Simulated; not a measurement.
Values are calculated unless marked as measured or tabulated.
All-electron atom: Li2+ in 1s1 (the NIST ground configuration). Level of theory: non-relativistic Kohn-Sham, exchange-only B88, spin-polarised, spherical densities, point nucleus; open shells are filled with parallel spins first (a radial shooting solver on a logarithmic mesh with Libxc functionals).

Radial electron density D(r) = 4 pi r^2 rho(r):

| r (bohr) | D(r) (e/bohr) |
|---|---|
| 0.03858 | 0.1293 |
| 0.04179 | 0.1488 |
| 0.04491 | 0.1686 |
| 0.04865 | 0.1934 |
| 0.05228 | 0.2185 |
| 0.05664 | 0.2497 |
| 0.06086 | 0.2810 |
| 0.06593 | 0.3197 |
| 0.07085 | 0.3583 |
| 0.07676 | 0.4056 |
| 0.08249 | 0.4524 |
| 0.08864 | 0.5032 |
| 0.09603 | 0.5645 |
| 0.1032 | 0.6240 |
| 0.1118 | 0.6949 |
| 0.1201 | 0.7627 |
| 0.1301 | 0.8421 |
| 0.1399 | 0.9167 |
| 0.1515 | 1.002 |
| 0.1628 | 1.080 |
| 0.1764 | 1.167 |
| 0.1895 | 1.244 |
| 0.2053 | 1.327 |
| 0.2207 | 1.396 |
| 0.239 | 1.465 |
| 0.2569 | 1.518 |
| 0.2783 | 1.565 |
| 0.2991 | 1.594 |
| 0.324 | 1.609 |
| 0.3482 | 1.606 |
| 0.3771 | 1.582 |
| 0.4053 | 1.543 |
| 0.4356 | 1.485 |
| 0.4718 | 1.402 |
| 0.5071 | 1.311 |
| 0.5493 | 1.195 |
| 0.5903 | 1.081 |
| 0.6395 | 0.9461 |
| 0.6872 | 0.8226 |
| 0.7444 | 0.6873 |
| 0.8 | 0.5712 |
| 0.8667 | 0.4521 |
| 0.9314 | 0.3565 |
| 1.009 | 0.2651 |
| 1.084 | 0.1968 |
| 1.175 | 0.1361 |
| 1.262 | 0.09423 |
| 1.367 | 0.05995 |
| 1.469 | 0.03826 |
| 1.592 | 0.02209 |
| 1.711 | 0.01283 |
| 1.853 | 0.006622 |
| 1.991 | 0.003450 |

D(r) has 1 maximum, at r = 0.332 bohr.

Cost: the calculation behind this took 0.04 s on one thread (processor not recorded).
